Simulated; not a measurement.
The numbers below are computed, except where a source is named.
Species: At+. Configuration: [Hg] 6p4. Level of theory: scalar-relativistic Kohn-Sham, LDA (Slater exchange, Perdew-Wang correlation), spin-polarised, spherical densities, finite nucleus; open shells are filled with parallel spins first (spin-orbit coupling, left out, can overturn this in heavy ions); Fermi nuclear charge, rms radius 5.5391 fm (a radial shooting solver on a logarithmic mesh with Libxc functionals).

Normalised radial functions P(r) = r R(r), r in bohr:

r	5p down	5d up	6p down
0.001694	0.0084	0.0001	0.0028
0.002296	0.0137	0.0001	0.0046
0.003112	0.0222	0.0003	0.0074
0.004217	0.0359	0.0007	0.0120
0.005715	0.0573	0.0015	0.0191
0.007684	0.0887	0.0033	0.0296
0.01041	0.1350	0.0072	0.0450
0.01411	0.1966	0.0155	0.0656
0.01913	0.2684	0.0323	0.0895
0.02592	0.3312	0.0644	0.1105
0.03485	0.3465	0.1184	0.1154
0.04724	0.2603	0.2031	0.0864
0.06402	0.0330	0.3072	0.0103
0.08676	-0.2839	0.3847	-0.0954
0.1176	-0.4855	0.3454	-0.1614
0.1581	-0.3158	0.1147	-0.1021
0.2143	0.2428	-0.2748	0.0861
0.2904	0.6940	-0.5551	0.2293
0.3935	0.4214	-0.4037	0.1170
0.5334	-0.4834	0.1947	-0.1945
0.7228	-1.1924	0.8384	-0.3579
0.9718	-1.1484	1.0774	-0.1360
1.317	-0.6339	0.8623	0.3317
1.785	-0.2057	0.4691	0.6768
2.419	-0.0368	0.1726	0.6989
3.279	-0.0032	0.0399	0.4784
4.408	-0.0001	0.0054	0.2251
5.974	0.0000	0.0003	0.0646
8.096	0.0000	0.0000	0.0101

5p down: eigenvalue -125.82 eV, 3 radial nodes at r = 0.0662, 0.190, 0.459 bohr, <r> = 0.894 bohr, 90 % of the charge inside 1.28 bohr. 5d up: eigenvalue -48.807 eV, 2 radial nodes at r = 0.174, 0.490 bohr, <r> = 1.12 bohr, 90 % of the charge inside 1.67 bohr. 6p down: eigenvalue -14.067 eV, 4 radial nodes at r = 0.0661, 0.189, 0.445, 1.07 bohr, <r> = 2.48 bohr, 90 % of the charge inside 3.66 bohr.

The run behind this took 0.21 s (wall time) on one thread (processor not recorded).
